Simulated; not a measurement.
A set of 12 reactions (ligand exchange), with CCSD(T)/CBS values in kJ/mol:

```tsv
reaction	ΔE
`FB(F)[Si](Cl)(Cl)Cl` + `OB(O)O` → `OB(O)O[Si](Cl)(Cl)Cl` + `FBF`	-137.2
`C[B]([GaH2])[TeH]` + NH₃ → `[NH2][GaH2]` + `CB[TeH]`	-62.0
`[OH][GaH][F]` + `C[SeH]` → `C[Se][GaH][F]` + H₂O	-51.7
`O[SiH2][SiH]([SiH3])S` + `N=[C]1[CH2][GeH2]1` → `[SiH3]/N=[C]1/[CH2][GeH2]1` + `O[SiH2][SiH2]S`	-44.0
`[O]=[Nb]([OH])([Cl])[Cl]` + H–F → `[O]=[Nb]([OH])([F])[Cl]` + HCl	0.0
`[SiH3][CH2][AlH][Cl]` + H–F → `[F][AlH][CH2][SiH3]` + HCl	-18.2
`CN[Si](F)(F)F` + `N=C=O` → `O=C=N[Si](F)(F)F` + CH₃NH₂	-21.4
`Cl[SiH2][NH][GeH2][Cl]` + `[NH2][AlH2]` → `[AlH2][NH][SiH2]Cl` + `[NH2][GeH2][Cl]`	-0.9
`O[Si]1(Br)CC1` + NH₃ → `N[Si]1(O)CC1` + HBr	41.9
`[GeH3][S][GeH3]` + `CN[SiH2]O` → `C[N]([GeH3])[SiH2]O` + `[SH][GeH3]`	41.4
`Cl[CH2][GeH2][SeH]` + CH₃OH → `C[O][GeH2][SeH]` + `CCl`	-51.5
`C[SiH2][SiH2]F` + `BS` → `BS[SiH2][SiH2]C` + H–F	63.7
```

Computed with an electronic-structure code on PBE0-D4/def2-TZVP structures; ΔE is electronic, products minus reactants. CCSD(T)/CBS adds triple-zeta CCSD(T) − MP2 to the extrapolated MP2 energy (def2 sets, frozen cores). This one scheme is used for every species. Functionals use def2-TZVPP. B3LYP here is the variant with VWN-RPA as its local correlation; programs differ in this. def2 core potentials past Kr. For Br, Ga, Ge, Nb, Se, Te outer-core shells are correlated without core-valence functions, which leaves a few kJ/mol of doubt a bond. Scalar relativity is left out up to krypton. Each species was taken in one conformer, which may not be the lowest.

(1) Give the mean, mean absolute and largest difference (level minus CCSD(T)/CBS, kJ/mol) for: PBE-D4, r2SCAN-D4, PBE0-D4, B3LYP-D4, ωB97M-V, B2PLYP, PBE, r2SCAN, B3LYP, CCSD/def2-TZVPP, MP2/def2-QZVPP, SCS-MP2/def2-QZVPP, HF/CBS(def2), CCSD/CBS(def2). (Best estimate.)

The largest T1 diagnostic in the set is 0.022, for `[O]=[Nb]([OH])([F])[Cl]` (customary mark 0.02).

CCSD(T)/CBS is a level of theory with its own doubt, and the functionals carry their triple-zeta basis error, so these figures describe this set and don't rank the functionals.

## Answers

(1) The calculation gave: 
```
             level  mean  mean absolute  largest
            PBE-D4   3.1            6.7     25.6
         r2SCAN-D4  -0.6            3.9    -12.0
           PBE0-D4   2.4            5.4     15.1
          B3LYP-D4  -1.3            3.7    -10.6
           ωB97M-V  -1.2            3.8    -13.2
            B2PLYP  -1.7            6.4     15.6
               PBE   3.4            6.9     29.7
            r2SCAN  -0.4            4.7    -12.8
             B3LYP  -1.0            8.9     23.8
   CCSD/def2-TZVPP  -1.3            4.7      9.4
    MP2/def2-QZVPP  -0.9            3.9     11.4
SCS-MP2/def2-QZVPP  -1.8            4.8     -9.9
      HF/CBS(def2)  -4.9           14.4     37.3
    CCSD/CBS(def2)  -0.4            1.8      5.8
```

Wall-clock times of runs on species here (2 to 14 atoms): PBE-D4/def2-TZVPP single point (44 runs), 0.2 to 7 s each on 2 to 4 threads, plus one NVIDIA H100 GPU for 3 of the runs; r2SCAN-D4/def2-TZVPP single point (44 runs), 0.45 to 11 s each on 2 to 4 threads, plus one NVIDIA H100 GPU for 3 of the runs; B97M-V/def2-TZVPP single point (34 runs), 0.45 to 19 s each on 2 to 4 threads; CCSD(T)/def2-QZVPP single point (13 runs), 0.75 to 87 s each on 2 to 4 threads, plus one NVIDIA H100 GPU for one of the runs; MP2/def2-QZVPP single point (31 runs), 4.3 s to 1.9 min each on 2 to 4 threads, plus one NVIDIA H100 GPU for 4 of the runs; PBE0-D4/def2-TZVP vibrational analysis (34 runs), 0.8 s to 5.2 min each on 2 to 4 threads, plus one NVIDIA H100 GPU for one of the runs. They ran on various AMD EPYC, Arm Neoverse and Intel Xeon processors (where recorded). Some hosts and some GPUs were shared, and the program was a development build.
